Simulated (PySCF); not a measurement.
Field gradients from PBE0/pcSseg-1 densities (PySCF, non-relativistic) at GFN2-xTB geometries, isolated species, one conformer each; χzz is the principal value of largest magnitude, with Q(14N) = 0.02044 b, Q(17O) = −0.0256 b, Q(35Cl) = −0.0817 b. GFN2-xTB bond lengths can be off by several hundredths of an ångström, more for odd bonds, and the gradients follow them. The small basis limits the accuracy of the gradients.

Question: Rank these 14N sites by the size of the quadrupole coupling, smallest first.
A. The tertiary amine nitrogen of `C#C[C@@](C)([SiH2]C)N(C)C`
B. The silicon-bound nitrogen of `[SiH3]N[C@H]1[C@H]2CC[C@@H]1CC2`
C. The imine nitrogen of `C=C/C=C\C(=C)/C=N\C`
D. The amide nitrogen of `O=CN[C@@H]1C[C@@H]1S(=O)(=O)[O-]`
E. N4 (pyridine-type nitrogen) in `[Cl:1][c:2]1[n:3][n:4][cH:5][n:6]1[CH:7]1[CH2:8][CH2:9]1`
F. The silicon-bound nitrogen of `C=CN([SiH3])[C@H](C)C(=C)C`

Answer: D (3.363 MHz), F (4.527 MHz), B (4.808 MHz), E (5.181 MHz), C (5.508 MHz), A (6.216 MHz).

These 17O couplings (χzz in MHz, η) are listed in rising order: (-11.78, 0.87); (-10.54, 0.17); (-8.432, 0.21); (6.789, 0.42); (9.370, 0.37). Assign them to: O9 (oxygen bonded to S) in `[O:1]=[CH:2][NH:3][C@@H:4]1[CH2:5][C@@H:6]1[S:7](=[O:8])(=[O:9])[O-:10]`; O3 (ester single-bonded oxygen) in `[O:1]=[CH:2][O:3][c:4]1[cH:5][n:6][cH:7][s:8]1`; O1 (carbonyl oxygen) in `[O:1]=[C:2]([Cl:3])[c:4]1[cH:5][cH:6][o:7][cH:8]1`; the oxygen bonded to C of `CC[C@H](C=C=O)C(Cl)(Cl)Cl`; the cyclic ether oxygen of `CC1=C(C(Cl)(Cl)Cl)OCC1`.

-11.78 MHz, η 0.87: the cyclic ether oxygen of `CC1=C(C(Cl)(Cl)Cl)OCC1`; -10.54 MHz, η 0.17: O3 (ester single-bonded oxygen) in `[O:1]=[CH:2][O:3][c:4]1[cH:5][n:6][cH:7][s:8]1`; -8.432 MHz, η 0.21: O9 (oxygen bonded to S) in `[O:1]=[CH:2][NH:3][C@@H:4]1[CH2:5][C@@H:6]1[S:7](=[O:8])(=[O:9])[O-:10]`; 6.789 MHz, η 0.42: the oxygen bonded to C of `CC[C@H](C=C=O)C(Cl)(Cl)Cl`; 9.370 MHz, η 0.37: O1 (carbonyl oxygen) in `[O:1]=[C:2]([Cl:3])[c:4]1[cH:5][cH:6][o:7][cH:8]1`.

These 35Cl couplings (χzz in MHz, η) are listed in rising order: (-82.90, 0.03); (-78.22, 0.05); (-62.50, 0.23). Assign them to: the chlorine bonded to C of `O=C(Cl)c1ccoc1`; the chlorine of a CCl3 group of `CC[C@H](C=C=O)C(Cl)(Cl)Cl`; the aryl chlorine of `Clc1nncn1C1CC1`.

-82.90 MHz, η 0.03: the chlorine of a CCl3 group of `CC[C@H](C=C=O)C(Cl)(Cl)Cl`; -78.22 MHz, η 0.05: the aryl chlorine of `Clc1nncn1C1CC1`; -62.50 MHz, η 0.23: the chlorine bonded to C of `O=C(Cl)c1ccoc1`.

All sites together:

| nucleus | site | Vzz (au) | η | χzz (MHz) |
| --- | --- | --- | --- | --- |
| 14N | the amide nitrogen of O=CN[C@@H]1C[C@@H]1S(=O)(=O)[O-] | -0.700 | 0.63 | -3.363 |
| 14N | the tertiary amine nitrogen of C#C[C@@](C)([SiH2]C)N(C)C | -1.294 | 0.10 | -6.216 |
| 14N | the silicon-bound nitrogen of [SiH3]N[C@H]1[C@H]2CC[C@@H]1CC2 | -1.001 | 0.35 | -4.808 |
| 14N | the imine nitrogen of C=C/C=C\C(=C)/C=N\C | -1.147 | 0.34 | -5.508 |
| 14N | N4 (pyridine-type nitrogen) in [Cl:1][c:2]1[n:3][n:4][cH:5][n:6]1[CH:7]1[CH2:8][CH2:9]1 | -1.079 | 0.23 | -5.181 |
| 14N | the silicon-bound nitrogen of C=CN([SiH3])[C@H](C)C(=C)C | -0.943 | 0.38 | -4.527 |
| 17O | O9 (oxygen bonded to S) in [O:1]=[CH:2][NH:3][C@@H:4]1[CH2:5][C@@H:6]1[S:7](=[O:8])(=[O:9])[O-:10] | 1.402 | 0.21 | -8.432 |
| 17O | O3 (ester single-bonded oxygen) in [O:1]=[CH:2][O:3][c:4]1[cH:5][n:6][cH:7][s:8]1 | 1.752 | 0.17 | -10.54 |
| 17O | O1 (carbonyl oxygen) in [O:1]=[C:2]([Cl:3])[c:4]1[cH:5][cH:6][o:7][cH:8]1 | -1.558 | 0.37 | 9.370 |
| 17O | the oxygen bonded to C of CC[C@H](C=C=O)C(Cl)(Cl)Cl | -1.129 | 0.42 | 6.789 |
| 17O | the cyclic ether oxygen of CC1=C(C(Cl)(Cl)Cl)OCC1 | 1.959 | 0.87 | -11.78 |
| 35Cl | the chlorine bonded to C of O=C(Cl)c1ccoc1 | 3.256 | 0.23 | -62.50 |
| 35Cl | the chlorine of a CCl3 group of CC[C@H](C=C=O)C(Cl)(Cl)Cl | 4.318 | 0.03 | -82.90 |
| 35Cl | the aryl chlorine of Clc1nncn1C1CC1 | 4.075 | 0.05 | -78.22 |

Time and hardware: 10 timed runs behind this (PBE0/pcSseg-1 NMR shielding; inputs of 11 to 24 atoms) needed 17 s to 3.7 min of wall time each (median 78 s), on one thread of various Arm Neoverse and Intel Xeon processors (where recorded). Some hosts were shared, so the times are rough.
